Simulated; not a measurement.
Consider the formal exchange of groups at the Si–Si bond: `O[SiH](I)[SiH2]F` + `C=C` → `C=C[SiH](O)I` + `F[SiH3]`.

Computed with an electronic-structure code on PBE0-D4/def2-TZVP structures; ΔE is electronic, products minus reactants. CCSD(T)/CBS adds triple-zeta CCSD(T) − MP2 to the extrapolated MP2 energy (def2 sets, frozen cores). This one scheme is used for every species. DFT in def2-TZVPP. def2 core potentials past Kr. For I outer-core shells are correlated without core-valence functions, which leaves a few kJ/mol of doubt a bond. One conformer a species, not always the lowest.

| level | ΔE (kJ/mol) |
| --- | --- |
| r2SCAN-D4 | -18.7 |
| PBE0-D4 | -12.8 |
| ωB97X-V | -19.6 |
| ωB97M-V | -25.8 |
| MP2/def2-TZVPP | -32.6 |
| HF/def2-QZVPP | -27.7 |
| SCS-MP2/def2-QZVPP | -30.1 |
| HF/CBS(def2) | -27.7 |

Task: What does CCSD(T)/CBS give? (An estimate is asked.)

Result: Computed: -22.1 kJ/mol. The listed levels differ from it by 3.4, 9.3, 2.5, -3.7, -10.5, -5.6, -8.0, -5.6 kJ/mol.

Largest T1 diagnostic among the species: 0.011.

From PBE to PBE0 (25 % exact exchange), in def2-TZVPP and without D4, ΔE moves by −4.6 kJ/mol.

CCSD(T)/CBS has its own doubt, a few kJ/mol and more with outer-core shells, so smaller differences from it don't rank the levels.

Wall-clock times of runs on species here (5 to 10 atoms): PBE0-D4/def2-TZVPP single point (4 runs), 0.5 to 4.2 s each; CCSD(T)/def2-TZVPP single point (4 runs), 1.4 s to 4.1 min each. They ran on 2 to 4 threads of various AMD EPYC, Arm Neoverse and Intel Xeon processors (where recorded). Some hosts were shared with other jobs. The program was a development build.
